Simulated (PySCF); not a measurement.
Ionisation energy of Ra by level of theory

Ra [Rn] 7s2 (1S) → Ra⁺ [Rn] 7s1 (2S), as a difference of total energies. Computed with PySCF 2.14 in aug-cc-pVDZ-X2C, with the spin-free X2C one-electron Hamiltonian (Gaussian nucleus). Correlated levels: valence: [Rn] frozen. The calculations carry no spin-orbit coupling.

**Question.** Order these methods by the ionisation energy they give, lowest first.
A. MP2 (valence)
B. SCS-MP2 (valence)
C. CCSD (valence)
D. UHF

**Answer.** D (4.332 eV), A (4.698 eV), B (4.771 eV), C (4.891 eV).

Errors of the correlated levels include the incompleteness of this basis and the frozen core.

With two correlated electrons CCSD is exact in that space.

For comparison: 5.278 eV (measured; NIST Atomic Spectra Database, ionization energies).
